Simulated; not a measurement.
The input (input.yaml):

```yaml
crystal:
  periodic: [false, false, false]
  atoms:
    - { symbol: Sn, position_ang: [-0.158012, -0.31542, 0.087511] }
    - { symbol: O, position_ang: [-0.364861, -0.398003, 2.041321] }
    - { symbol: H, position_ang: [-0.642428, 0.458069, 2.392295] }
    - { symbol: O, position_ang: [1.676799, -0.242246, -0.617992] }
    - { symbol: H, position_ang: [1.979047, -1.124388, -0.871208] }
    - { symbol: O, position_ang: [-1.108638, 1.312164, -0.482641] }
    - { symbol: H, position_ang: [-0.807188, 1.615035, -1.348774] }
    - { symbol: O, position_ang: [-0.86887, -2.00422, -0.628164] }
    - { symbol: H, position_ang: [-1.55596, -2.368925, -0.055953] }
    - { symbol: P, position_ang: [1.918601, 2.739261, 1.525701] }
    - { symbol: H, position_ang: [2.48302, 1.786069, 0.624754] }
    - { symbol: H, position_ang: [0.695635, 2.828072, 0.789639] }
    - { symbol: H, position_ang: [1.411255, 1.721834, 2.392112] }
basis:
  gaussian: { orbitals: def2-SVP }
hamiltonian:
  xc: pbe0
  dispersion: d4
neb:
  order_check: false
  images: 7
  f_tol: 0.05
  max_iterations: 60
  final_atoms:
    - { symbol: Sn, position_ang: [0.53494826, 0.38999406, 0.01088281] }
    - { symbol: O, position_ang: [-0.95017734, 0.21408045, 2.17058427] }
    - { symbol: H, position_ang: [-1.57945321, 0.56993952, 1.50570332] }
    - { symbol: O, position_ang: [1.10916153, 0.34628983, -1.88885997] }
    - { symbol: H, position_ang: [1.19945085, -0.57225733, -2.17278971] }
    - { symbol: O, position_ang: [-1.32048703, 1.14202411, -0.17611084] }
    - { symbol: H, position_ang: [-1.61481311, 1.13510663, -1.09456675] }
    - { symbol: O, position_ang: [0.49923025, -1.54579474, 0.41224409] }
    - { symbol: H, position_ang: [0.01481721, -1.65265903, 1.24245229] }
    - { symbol: P, position_ang: [2.0069069, 1.92488652, 1.31150249] }
    - { symbol: H, position_ang: [2.90257162, 0.84484489, 1.59223796] }
    - { symbol: H, position_ang: [2.69980661, 2.29171648, 0.11586083] }
    - { symbol: H, position_ang: [-0.84356253, 0.9191306, 2.81946021] }
  initial_path:
    images:
      - { positions_ang: [[-0.158012, -0.31542, 0.087511], [-0.364861, -0.398003, 2.041321], [-0.642428, 0.458069, 2.392295], [1.676799, -0.242246, -0.617992], [1.979047, -1.124388, -0.871208], [-1.108638, 1.312164, -0.482641], [-0.807188, 1.615035, -1.348774], [-0.86887, -2.00422, -0.628164], [-1.55596, -2.368925, -0.055953], [1.918601, 2.739261, 1.525701], [2.48302, 1.786069, 0.624754], [0.695635, 2.828072, 0.789639], [1.411255, 1.721834, 2.392112]] }
      - { positions_ang: [[-0.1163181, -0.23838962, 0.06579865], [-0.27558731, -0.29640855, 2.10862807], [-0.71087985, 0.27315188, 2.45500428], [1.72298811, -0.17908449, -0.62322686], [2.03178803, -1.07794458, -0.84009282], [-1.06366505, 1.37824035, -0.5293621], [-1.07591858, 1.54445523, -1.23585666], [-0.87430424, -1.90867193, -0.63301043], [-1.50325469, -2.29864006, -0.01076589], [1.79491807, 2.60410291, 1.36081643], [2.49117727, 1.78355844, 0.88601092], [1.00011264, 2.85051036, 0.52821236], [1.23734371, 1.57242206, 2.31644503]] }
      - { positions_ang: [[-0.07462421, -0.16135923, 0.0440863], [-0.18631362, -0.1948141, 2.17593515], [-0.77933169, 0.08823475, 2.51771357], [1.76917723, -0.11592298, -0.62846171], [2.08452905, -1.03150117, -0.80897764], [-1.01869211, 1.4443167, -0.57608319], [-1.34464917, 1.47387545, -1.12293932], [-0.87973848, -1.81312387, -0.63785686], [-1.45054939, -2.22835511, 0.03442123], [1.67123514, 2.46894482, 1.19593186], [2.49933454, 1.78104788, 1.14726783], [1.30459029, 2.87294873, 0.26678573], [1.06343241, 1.42301013, 2.24077806]] }
      - { positions_ang: [[-0.03293031, -0.08432885, 0.02237396], [-0.09703993, -0.09321966, 2.24324222], [-0.84778354, -0.09668237, 2.58042285], [1.81536634, -0.05276147, -0.63369657], [2.13727008, -0.98505775, -0.77786246], [-0.97371916, 1.51039305, -0.62280429], [-1.61337975, 1.40329568, -1.01002198], [-0.88517272, -1.7175758, -0.64270329], [-1.39784408, -2.15807017, 0.07960834], [1.54755221, 2.33378674, 1.0310473], [2.50749181, 1.77853732, 1.40852475], [1.60906793, 2.89538709, 0.00535909], [0.88952112, 1.27359819, 2.16511109]] }
      - { positions_ang: [[0.00876359, -0.00729847, 0.00066161], [-0.00776624, 0.00837479, 2.31054929], [-0.91623539, -0.2815995, 2.64313213], [1.86155545, 0.01040004, -0.63893142], [2.19001111, -0.93861434, -0.74674728], [-0.92874621, 1.5764694, -0.66952538], [-1.88211034, 1.33271591, -0.89710465], [-0.89060695, -1.62202773, -0.64754972], [-1.34513877, -2.08778522, 0.12479545], [1.42386927, 2.19862865, 0.86616273], [2.51564908, 1.77602675, 1.66978167], [1.91354558, 2.91782546, -0.25606755], [0.71560982, 1.12418626, 2.08944412]] }
      - { positions_ang: [[0.14030975, 0.09202466, 0.00321691], [-0.24336902, 0.05980121, 2.27555804], [-1.08203984, -0.06871474, 2.35877493], [1.67345697, 0.09437249, -0.95141356], [1.94237104, -0.84702508, -1.10325789], [-1.02668142, 1.46785808, -0.54617175], [-1.81528603, 1.28331359, -0.94647017], [-0.54314765, -1.60296949, -0.38260127], [-1.00514978, -1.97900367, 0.40420966], [1.56962868, 2.13019312, 0.97749767], [2.61237972, 1.54323129, 1.65039574], [2.11011084, 2.76129821, -0.16308545], [0.32581674, 1.07292234, 2.27194814]] }
      - { positions_ang: [[0.27185592, 0.1913478, 0.00577221], [-0.47897179, 0.11122762, 2.24056678], [-1.2478443, 0.14417001, 2.07441773], [1.48535849, 0.17834494, -1.2638957], [1.69473098, -0.75543583, -1.4597685], [-1.12461662, 1.35924676, -0.42281811], [-1.74846172, 1.23391127, -0.9958357], [-0.19568835, -1.58391124, -0.11765281], [-0.66516078, -1.87022212, 0.68362387], [1.71538809, 2.06175758, 1.08883261], [2.70911035, 1.31043582, 1.63100981], [2.30667609, 2.60477097, -0.07010336], [-0.06397635, 1.02165843, 2.45445216]] }
      - { positions_ang: [[0.40340209, 0.29067093, 0.00832751], [-0.71457457, 0.16265404, 2.20557552], [-1.41364876, 0.35705477, 1.79006053], [1.29726001, 0.26231739, -1.57637783], [1.44709091, -0.66384658, -1.8162791], [-1.22255183, 1.25063543, -0.29946447], [-1.68163742, 1.18450895, -1.04520122], [0.15177095, -1.56485299, 0.14729564], [-0.32517179, -1.76144058, 0.96303808], [1.86114749, 1.99332205, 1.20016755], [2.80584099, 1.07764036, 1.61162388], [2.50324135, 2.44824372, 0.02287873], [-0.45376944, 0.97039451, 2.63695619]] }
      - { positions_ang: [[0.53494826, 0.38999406, 0.01088281], [-0.95017734, 0.21408045, 2.17058427], [-1.57945321, 0.56993952, 1.50570332], [1.10916153, 0.34628983, -1.88885997], [1.19945085, -0.57225733, -2.17278971], [-1.32048703, 1.14202411, -0.17611084], [-1.61481311, 1.13510663, -1.09456675], [0.49923025, -1.54579474, 0.41224409], [0.01481721, -1.65265903, 1.24245229], [2.0069069, 1.92488652, 1.31150249], [2.90257162, 0.84484489, 1.59223796], [2.69980661, 2.29171648, 0.11586083], [-0.84356253, 0.9191306, 2.81946021]] }
```

Run as:

```bash
$ dft run input.yaml --threads 4 --pin off --max-ram 5120MiB --backend cpu --events-out ev --progress --plain --runs-dir out
```

Hardware: 4 threads of Arm Neoverse V2 (shared host).

Problem. Roughly how long does this run take, and how much memory?

Solution. 7.2 min, with a peak of 0.44 GiB, for 23 band iterations.
